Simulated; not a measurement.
Valence configurations of Ra+ (all share [Rn]). Calculated with a radial shooting solver on a logarithmic mesh with Libxc functionals: Dirac Kohn-Sham, LDA (Slater exchange, Perdew-Wang correlation), spin-unpolarised, spherical densities, point nucleus; open shells fill j = l - 1/2 first. Energies are relative to 7s1; eigenvalues in eV.

| valence | E (eV) | e(5f5/2) | e(6d3/2) | e(7p1/2) | e(7s1/2) |
|---|---|---|---|---|---|
| 7s1 | 0.000 | - | - | - | -7.943 |
| 7s0.5 7p0.5 | 1.322 | - | - | -5.572 | -8.219 |
| 6d1 | 1.495 | - | -5.826 | - | - |
| 7p1 | 2.650 | - | - | -5.809 | - |
| 5f0.5 7s0.5 | 2.736 | -2.299 | - | - | -7.817 |
| 5f1 | 5.495 | -2.371 | - | - | - |

NIST lists [Rn] 7s1 as the ground configuration; this level of theory agrees among the configurations tried. The energies are those of spherical spin-averaged densities, not of single terms.

Time and hardware: 6 timed runs behind this needed 0.26 to 0.33 s of wall time each (median 0.29 s), on one thread (processor not recorded).
